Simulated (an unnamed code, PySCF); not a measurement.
The PySCF input:
```python
from pyscf import gto, scf, mp

mol = gto.M(
    atom='''
C     2.93156522   -0.83185398    1.01251503
C     2.26884879   -0.23197949   -0.22489469
C     1.25953278    0.76974812    0.00572995
C     0.10591442    0.97337014   -0.80886193
C    -0.86202049    0.07167935    0.05920992
C    -2.28172790    0.22066413   -0.50761965
C    -3.22209799   -0.67730605    0.28378155
H     2.23150466   -1.48014098    1.53368996
H     3.26479907   -0.05936472    1.70019209
H     3.79191162   -1.42769989    0.72414742
H     1.95620691   -0.99491178   -0.94376323
H     3.04338467    0.36171671   -0.75153622
H     1.35630032    1.36849555    0.90753640
H    -0.28779027    1.98725508   -0.80767628
H     0.16535363    0.56456679   -1.81506205
H    -0.86628763    0.38496040    1.10352167
H    -0.55349450   -0.97140043    0.00011014
H    -2.60603454    1.25815471   -0.42992019
H    -2.28933410   -0.06544629   -1.55940417
H    -3.25016264   -0.39503852    1.33289034
H    -4.22584045   -0.57545062   -0.12235013
H    -2.93060553   -1.72162958    0.20846343
''',
    basis='sto-3g',
    charge=1,
    verbose=4,
)

mf = scf.RHF(mol)
mf.kernel()

pt = mp.MP2(mf, frozen=7)
pt.kernel()
print('E(MP2) = %.10f' % pt.e_tot)
```

### Question
Give the equivalent unnamed-code input.

### Answer
Several could match; the one computed here: 
Unnamed-code input:
```yaml
crystal:
  periodic: [false, false, false]
  atoms:
    - {symbol: C, position_ang: [2.93156522, -0.83185398, 1.01251503]}
    - {symbol: C, position_ang: [2.26884879, -0.23197949, -0.22489469]}
    - {symbol: C, position_ang: [1.25953278, 0.76974812, 0.00572995]}
    - {symbol: C, position_ang: [0.10591442, 0.97337014, -0.80886193]}
    - {symbol: C, position_ang: [-0.86202049, 0.07167935, 0.05920992]}
    - {symbol: C, position_ang: [-2.28172790, 0.22066413, -0.50761965]}
    - {symbol: C, position_ang: [-3.22209799, -0.67730605, 0.28378155]}
    - {symbol: H, position_ang: [2.23150466, -1.48014098, 1.53368996]}
    - {symbol: H, position_ang: [3.26479907, -0.05936472, 1.70019209]}
    - {symbol: H, position_ang: [3.79191162, -1.42769989, 0.72414742]}
    - {symbol: H, position_ang: [1.95620691, -0.99491178, -0.94376323]}
    - {symbol: H, position_ang: [3.04338467, 0.36171671, -0.75153622]}
    - {symbol: H, position_ang: [1.35630032, 1.36849555, 0.90753640]}
    - {symbol: H, position_ang: [-0.28779027, 1.98725508, -0.80767628]}
    - {symbol: H, position_ang: [0.16535363, 0.56456679, -1.81506205]}
    - {symbol: H, position_ang: [-0.86628763, 0.38496040, 1.10352167]}
    - {symbol: H, position_ang: [-0.55349450, -0.97140043, 0.00011014]}
    - {symbol: H, position_ang: [-2.60603454, 1.25815471, -0.42992019]}
    - {symbol: H, position_ang: [-2.28933410, -0.06544629, -1.55940417]}
    - {symbol: H, position_ang: [-3.25016264, -0.39503852, 1.33289034]}
    - {symbol: H, position_ang: [-4.22584045, -0.57545062, -0.12235013]}
    - {symbol: H, position_ang: [-2.93060553, -1.72162958, 0.20846343]}
basis:
  gaussian:
    orbitals: STO-3G
total_charge: 1
magnetization: {spin_polarized: false}
correlation: {method: mp2, electrons: outside_noble_gas}
accuracy: high
```

Both were run: PySCF gave -270.713500 Eh and the unnamed code -270.713500 Eh, 0.000 mEh apart.
